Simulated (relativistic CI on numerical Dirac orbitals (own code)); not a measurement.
## Slater and spin-orbit integrals, Bk⁸⁹⁺

Method of calculation: Dirac-Coulomb-Breit CI, orbitals from a KLI potential per configuration, model QED, unscaled Slater integrals (own radial code, finite nucleus).

Slater integrals F^k, G^k are unscaled and averaged over j, outside the closed core 1s2; ζ comes from projecting the Hamiltonian with its Breit term on Σ l·s of the shell.

- 2s²2p⁴: F^2(2p,2p) = 1.9128e+06, ζ(2p) = 2.7753e+07 cm⁻¹; <r>(2p) = 0.04767, <r^2>(2p) = 0.002819 (bohr units).
- 2s2p⁵: G^1(2s,2p) = 2.1523e+06, ζ(2p) = 2.7732e+07 cm⁻¹; <r>(2s) = 0.05097, <r^2>(2s) = 0.003144, <r>(2p) = 0.04769, <r^2>(2p) = 0.002823 (bohr units).
- 2s²2p³3s: F^2(2p,2p) = 1.9208e+06, ζ(2p) = 2.7994e+07, G^1(2p,3s) = 222210 cm⁻¹; <r>(2p) = 0.04748, <r^2>(2p) = 0.002797, <r>(3s) = 0.1234, <r^2>(3s) = 0.01755 (bohr units).

Averages of the first 10 configurations, taken without configuration mixing, which lowers the lowest level and can move excited configurations by several eV; other configurations of the list can lie among them:

| Configuration | Parity | States | Average energy above the lowest level (eV) |
| --- | --- | --- | --- |
| 2s²2p⁴ | even | 15 | 3450.4 |
| 2s2p⁵ | odd | 12 | 7556.9 |
| 2p⁶ | even | 1 | 11753.6 |
| 2s²2p³3s | odd | 40 | 19850.9 |
| 2s²2p³3p | even | 120 | 21042.8 |
| 2p⁵3s | odd | 12 | 28074.8 |
| 2s²2p³3d | odd | 200 | 21909.0 |
| 2p⁵3p | even | 36 | 29246.0 |
| 2p⁵3d | odd | 60 | 30113.6 |
| 2s2p⁴3s | even | 60 | 23917.6 |

Timing: the run behind this took 0.95 s on one thread (processor not recorded).
